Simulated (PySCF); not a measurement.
# One elementary step

Start structure (CH8OSi2, closed shell), relaxed at PBE0-D4/def2-TZVP:

Si1  (-1.603, -0.731, 0.383)
Si2  (0.402, -1.816, -0.323)
H3  (-1.360, 1.345, -0.970)
O4  (-1.031, 1.121, -0.093)
C5  (0.284, 1.655, 0.126)
H6  (-1.068, -0.489, 1.787)
H7  (0.541, -1.831, -1.814)
H8  (1.724, -1.329, 0.188)
H9  (0.288, -3.243, 0.104)
H10  (1.001, 1.204, -0.562)
H11  (0.256, 2.739, 0.009)
H12  (0.543, 1.392, 1.148)
(Å)

The step: Si₂H₄ ([SiH][SiH3]) + CH₄O ([CH3][OH]) → CH₈OSi₂ ([CH3][O][SiH2][SiH3]); bonds formed: Si1–H3; dative contacts that become bonds: Si1–O4; bonds broken: H3–O4. Computed with PySCF 2.14 with density fitting (its default auxiliary sets; JK sets also for MP2 and CCSD(T)) (basis: def2-TZVPP and def2-QZVPP); correlated methods freeze the cores. Extrapolation: Hartree–Fock as exp(−7.88 √X), correlation as X^−2.97. Energies below are by CCSD(T) at an estimated basis limit (MP2 extrapolated from triple and quadruple zeta, plus CCSD(T) − MP2 in triple zeta).

What are the electronic barrier and the energy of the step, from the start structure to the end structure? (An estimate is asked for; the value comes from the calculation.)

The calculation gives: Barrier 23.44 kcal/mol; step energy -52.44 kcal/mol (downhill); reverse barrier, their difference, 75.88 kcal/mol. Barrier and step energy count from the start structure, the reverse barrier from the end structure.

The saddle point: One imaginary mode of 1517i cm⁻¹.
```
  pair  start (Å)  saddle (Å)  end (Å)
Si1–H3       2.49        1.63     1.49
Si1–O4       2.00        1.88     1.65
 H3–O4       0.96        1.26     2.58
```

Zero-point energy (harmonic, PBE0-D4): ZPE is 54.10 kcal/mol at the start and 50.68 kcal/mol at the saddle, so the barrier goes from 23.44 to 20.02 kcal/mol.

The T1 diagnostic stays at or below 0.016. The restricted Hartree–Fock reference is unstable towards an unrestricted one at one or more of these structures.

Losses and insertions of silylenes and their heavier kin drive the gas-phase chemistry of silicon and germanium vapour deposition.

Labels in which every atom is bracketed show which atoms are joined, not bond orders.

For scale, one of the runs: CCSD(T)/def2-TZVPP, 258 basis functions, launched by `OMP_NUM_THREADS=4 python run.py`. Time: 31 min of wall clock on 4 CPU threads of an Intel Xeon; the host was shared. Peak host memory: 5.5 GiB.
